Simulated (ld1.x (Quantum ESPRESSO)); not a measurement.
# Logarithmic derivatives: uranium, TM

- Element: uranium (U)
- Generator: ld1.x (Quantum ESPRESSO) 7.5
- Type: norm-conserving Troullier–Martins (Kleinman–Bylander form)
- Functional: PBE
- Relativity: fully relativistic
- Frozen core: [Xe] 4f14 5d10 6s2
- Valence charge: 12
- Reference configuration: 5f3 6p6 6d1 7s2 7p0
- Partial waves: 6p (bound): rc 2.20 bohr; 6d (bound): rc 2.75 bohr; 5f (bound): rc 1.70 bohr; 7s (bound): rc 2.70 bohr
- Local potential: the s channel
- Core correction: none

Open shells are filled in proportion to 2j + 1 (rel_dist='average').

The phase is arctan(r·u′/u) with u = r·R(r), unwrapped; energies in Ry, scanned from -4 to 5 Ry. A pole is an energy at which the radial function vanishes at the test radius. The pseudo phase is shifted by a multiple of π to meet the all-electron one at the reference energy, and phase errors are pseudo minus all-electron; the curves can meet again beyond the range given. Levels narrower than the energy grid can be missing from the lists of poles.

**Question.** For each channel, where are the poles, and over which energies does the pseudopotential scatter like the atom?

**Answer.**

```tsv
channel	radius (bohr)	reference energy (Ry)	poles, all-electron	poles, pseudo	unbroken range about the reference energy with phases within 0.05 rad	phase error 1 Ry above the reference energy (rad)
s	3.00	-0.31	-3.43, 2.66	0.74, 3.94	-2.9 to 0.0	-0.391
p1/2	3.00	-2.20	-2.04, 3.78	-2.03	-2.3 to -0.8	+0.029
p3/2	3.00	-1.55	-1.23, 4.77	-1.21	below 0.0	+0.024
d3/2	3.00	-0.19	0.86	0.93	below 2.0	+0.014
d5/2	3.00	-0.16	1.01	1.09	below 2.2	+0.012
f5/2	3.00	-0.27	-0.15, 4.04	-0.14	-0.3 to 0.2	+0.122
f7/2	3.00	-0.21	-0.07, 4.10	-0.06	-0.3 to 0.2	+0.124
```

Phases in the d5/2 channel:

```csv
E (Ry),all-electron,pseudo
-4.00,1.395,1.396
-3.52,1.381,1.382
-3.04,1.364,1.365
-2.56,1.341,1.343
-2.08,1.308,1.310
-1.60,1.254,1.258
-1.12,1.153,1.157
-0.64,0.867,0.872
-0.16,-0.442,-0.442
0.32,-1.317,-1.311
0.80,-1.523,-1.511
1.28,-1.620,-1.602
1.76,-1.693,-1.663
2.24,-1.770,-1.717
2.72,-1.882,-1.778
3.20,-2.120,-1.861
3.68,-2.915,-2.006
4.16,-4.043,-2.343
4.64,-4.392,-3.258
```

Run time: the run behind this needed 4 s of wall time on one thread (processor not recorded).
